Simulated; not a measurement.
Results of a calculation; reference values are marked as such.
Tb3+, configuration [Xe] 4f8. Level of theory: scalar-relativistic Kohn-Sham, PBE, spin-polarised, spherical densities, finite nucleus; open shells are filled with parallel spins first (spin-orbit coupling, left out, can overturn this in heavy ions); Fermi nuclear charge, rms radius 5.06 fm (a radial shooting solver on a logarithmic mesh with Libxc functionals).

Unscreened Slater integrals over Kohn-Sham orbitals (cm^-1). They are taken over the spin-up orbitals.

| integral | value |
|---|---|
| F0(4f,4f) | 249780 |
| F2(4f,4f) | 117780 |
| F4(4f,4f) | 73701 |
| F6(4f,4f) | 52966 |
| F0(4f,5p) | 158570 |
| F2(4f,5p) | 55015 |
| G2(4f,5p) | 28594 |
| G4(4f,5p) | 22136 |
| F0(4f,5s) | 177340 |
| G3(4f,5s) | 33407 |
| F0(5p,5p) | 132380 |
| F2(5p,5p) | 71546 |
| F0(5p,5s) | 141270 |
| G1(5p,5s) | 94685 |
| F0(5s,5s) | 152800 |

Derived for the open shells (J is the average intra-shell exchange parameter used in DFT+U). 4f: F4/F2 = 0.626, F6/F2 = 0.450, J = (286 F2 + 195 F4 + 250 F6)/6435 = 9526 cm^-1.

The calculation behind this took 0.34 s of wall time on one thread of Arm Neoverse N1. The host was shared with other jobs.
